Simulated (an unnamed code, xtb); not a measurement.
One start, two levels: [Al(OSiH3)2]+ (intended: SMILES [SiH3][O][Al+][O][SiH3]), every atom displaced at random, sigma 0.40 A.

```xyz
11

Al    -0.4221    -0.3499     0.3584
O      0.6190     0.2697     1.2291
Si     0.5630    -0.6621     3.5019
H      1.9118    -0.2309     3.8448
H      0.3212    -2.3362     2.8722
H     -1.4083    -0.2409     2.8089
O     -0.4540    -0.0217    -0.9032
Si    -0.7348     1.1976    -3.8452
H      0.5907    -0.1682    -3.8645
H     -0.0707     1.9361    -3.2505
H     -0.9158     0.6062    -2.7517
```
Charge +1, spin multiplicity 1.

With GFN2-xTB as run in xtb the first stationary point (very flat minimum (lowest mode 8i cm⁻¹; its symmetry is not resolved)) lies 415.7 kcal/mol below the start; the intended bonds are there; point group D3.

Q: What does B3LYP (VWN5)/def2-TZVP, restricted (unnamed code) give from the same start?

A: The same connectivity: the first stationary point (very flat minimum (lowest mode 3 cm⁻¹; its symmetry is not resolved)) lies 495.5 kcal/mol below the start; the intended bonds are there; point group D3.
Distances (Å): Al1–O2 1.611, Al1–O7 1.611, O2–Si3 1.704, Si3–H4 1.472, Si3–H5 1.472, Si3–H6 1.472, O7–Si8 1.704, Si8–H9 1.472, Si8–H10 1.472, Si8–H11 1.472; angles (°): O2–Al1–O7 180.0, Al1–O2–Si3 179.9, O2–Si3–H4 105.9, O2–Si3–H5 105.9, O2–Si3–H6 105.9, H4–Si3–H5 112.8, H4–Si3–H6 112.8, H5–Si3–H6 112.8, Al1–O7–Si8 179.9, O7–Si8–H9 105.9, O7–Si8–H10 105.9, O7–Si8–H11 105.9, H9–Si8–H10 112.8, H9–Si8–H11 112.8 (the first ones only).  Bonds are judged by distance (1.2 times the sum of covalent radii, 1.32 for bridging hydrogen, 1.5 where pieces are held stiffly; atoms across a flat four-ring of two O, N, S or halogen bridges, and doubly bridged s-block atoms, are not joined).
